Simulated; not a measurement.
Reactions of CH9GeNOSi, SMILES `CO[SiH2][NH][GeH3]`.

Isolated molecules relaxed with PBE0-D4/def2-TZVP; ΔE leaves out vibrations. CBS: MP2 limit from def2 TZ/QZ plus the TZ coupled-cluster correction, frozen cores. This one scheme is used for every species. Functionals use def2-TZVPP. For Ge, Se outer-core shells are correlated without core-valence functions, which leaves a few kJ/mol of doubt a bond. Scalar relativity is left out up to krypton. One conformer a species, not always the lowest.

```csv
reaction,PBE-D4 (eV),CCSD(T)/CBS(def2) (eV)
`CO[SiH2][NH][GeH3]` + `NC=O` → `O=C[NH][GeH3]` + `CO[SiH2]N`,-0.08,-0.10
`CO[SiH2][NH][GeH3]` + `BC#N` → `CO[SiH2]C#N` + `B[NH][GeH3]`,-0.75,-0.71
`CO[SiH2][NH][GeH3]` + `[GeH3][SeH]` → `[GeH3][Se][GeH3]` + `CO[SiH2]N`,-0.64,-0.58
`CO[SiH2][NH][GeH3]` + `CO[SiH2]Cl` → `[SiH3][NH][GeH3]` + `CO[SiH](Cl)OC`,-0.02,-0.03
`CO[SiH2][NH][GeH3]` + `C=C[Si](O)(O)F` → `CO[SiH2][Si](O)(O)F` + `C=C[NH][GeH3]`,1.09,1.47
`CO[SiH2][NH][GeH3]` + `NB(O)F` → `NB(F)[O][GeH3]` + `CO[SiH2]N`,-0.29,-0.29
`CO[SiH2][NH][GeH3]` + `O[SiH](O)O` → `CO[SiH2]O[SiH](O)O` + `[NH2][GeH3]`,-0.52,-0.57
`CO[SiH2][NH][GeH3]` + CH₃SH → `CO[SiH2]SC` + `[NH2][GeH3]`,-0.06,0.07
`CO[SiH2][NH][GeH3]` + `[SiH3]S` → `CO[SiH2]S[SiH3]` + `[NH2][GeH3]`,-0.11,0.00
`CO[SiH2][NH][GeH3]` + `CNC` → `C[N](C)[GeH3]` + `CO[SiH2]N`,0.07,0.08
```

Largest T1 diagnostic: 0.016, for `NC=O`.

Wall times of runs on species here: PBE0-D4/def2-TZVP vibrational analysis (20 runs), 7 s to 3.7 min each. They ran on 2 to 4 threads of various AMD EPYC, Arm Neoverse and Intel Xeon processors (where recorded), plus one NVIDIA H100 GPU for one of the runs. Some shared hosts and GPUs; development build.
